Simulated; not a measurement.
Input file:

```yaml
crystal:
  periodic: [false, false, false]
  atoms:
    - { symbol: O, position_ang: [-1.3709, -1.1685, 0.1405] }
    - { symbol: Ge, position_ang: [-0.7211, 0.5119, -0.0243] }
    - { symbol: S, position_ang: [1.414, 0.3542, -0.5095] }
    - { symbol: H, position_ang: [-0.8714, -1.5156, 0.8958] }
    - { symbol: H, position_ang: [1.5994, 1.7444, -0.5439] }
basis:
  gaussian: { orbitals: def2-SVP }
hamiltonian:
  xc: b3lyp
relax:
  f_tol: 0.02
  max_steps: 50
output:
  orbitals: {}
```

Command:

```bash
$ dft run input.yaml --threads 1 --pin off --max-ram 2048MiB --backend cpu --events-out ev --progress --plain --runs-dir out
```

Hardware: 1 thread of Arm Neoverse V2, on a shared host.

Q: Roughly how long does this run take, and how much memory?

A: 17 s, with a peak of 0.14 GiB, for 7 ionic steps.
